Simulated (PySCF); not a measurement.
## Simulated absorption spectrum

Compound: C7H5ClF4.
Atom-mapped SMILES: `[F:1][C:2]([F:3])=[C:4]([F:5])[C@@H:6]1[CH2:7][C@:8]12[CH2:9][C@@:10]2([F:11])[Cl:12]` (hydrogens: H13 on C6; H14, H15 on C7; H16, H17 on C9)

Level of theory: PySCF 2.14.0, density-fitted response routines, TDDFT CAM-B3LYP/def2-SVPD, vertical, gas phase, core orbitals frozen in the response. Isolated species at its PBE0-D3(BJ)/def2-SVP geometry (one conformer only). Torsions of this conformer, `[F:1][C:2]([F:3])=[C:4]([F:5])[C@@H:6]1[CH2:7][C@:8]12[CH2:9][C@@:10]2([F:11])[Cl:12]`: C2–C4–C6–C7 -150°.

Each state is given a Gaussian of 0.3 eV full width at half maximum, with ε(max) = 2.175×10⁸ f / Δν̃ (Δν̃ the width in cm⁻¹). The cross-section is σ = 3.8235×10⁻²¹ ε cm², given in Mb (10⁻¹⁸ cm²). The width is an assumption, not a result. The curve ends short of the highest state used, and states not computed would add to its high-energy end.

(λ (nm), σ (Mb)): (162.4, 13.36), (163.5, 13.42), (164.6, 15.26), (165.7, 20.69), (166.9, 34.46), (168.0, 57.07), (169.1, 88.17), (170.2, 121.44), (171.3, 147.06), (172.4, 156.46), (173.5, 146.86), (174.6, 122.71), (175.7, 92.93), (176.8, 66.50), (177.9, 49.10), (179.1, 41.90), (180.2, 43.69), (181.3, 49.26), (182.4, 54.33), (183.5, 55.79), (184.6, 52.43), (185.7, 44.99), (186.8, 35.38), (187.9, 25.78), (189.0, 17.81), (190.1, 12.19), (191.3, 8.67), (192.4, 7.20), (193.5, 6.68), (194.6, 6.49), (195.7, 6.20), (196.8, 5.65), (197.9, 4.83), (199.0, 3.87), (200.1, 2.89), (201.2, 2.02), (202.3, 1.32), (203.5, 0.77), (204.6, 0.44), (205.7, 0.24), (206.8, 0.12), (207.9, 0.06), (209.0, 0.03), (210.1, 0.01)

Problem. Locate the maxima and give the states behind the curve.

Solution. 183 nm (6.76 eV), ε about 15000, made up of S2 (99%); 172 nm (7.19 eV), ε about 41000, made up of S4 (99%) (ε in L mol⁻¹ cm⁻¹; maxima over ε = 5, shares over 10%). At its high-energy end, 7.63 eV, the curve is still rising (ε about 3500, from S5 and S6). The states used: S1 6.35 eV (f 0.018); S2 6.76 eV (f 0.160); S3 7.04 eV (f 0.0069); S4 7.19 eV (f 0.451); S5 7.55 eV (f 0.029); S6 7.83 eV (f 0.029); S7 7.87 eV (f 0.012); S8 7.93 eV (f 0.029); S9 8.10 eV (f 0.037); S10 8.23 eV (f 0.083).

Problem. What would ε be at 7.19 eV, the highest of these maxima, with half the width (0.15 eV)?

Solution. About 81000 L mol⁻¹ cm⁻¹ against 40900, a factor of about 1.98; a lone state at its own centre would give exactly 2.

Problem. On this curve, what absorbance would a 10⁻³ mol/L sample give at 193 nm over a 1 cm path?

Solution. 193 nm is 6.424 eV, where ε is about 1800 L mol⁻¹ cm⁻¹, so A = ε c l ≈ 1.8 (Beer–Lambert, with the gas-phase spectrum and the assumed width).

Problem. Coming from long wavelengths, where does ε first pass 100 L mol⁻¹ cm⁻¹?

Solution. At about 205 nm (6.05 eV), 0.30 eV below S1.

Cost: the TDDFT CAM-B3LYP/def2-SVPD run behind this (17 atoms in its input) took 68 s of wall time on 2 threads of Intel Xeon Platinum 8488C, with a peak memory of 2 GiB. The host was shared with other jobs.
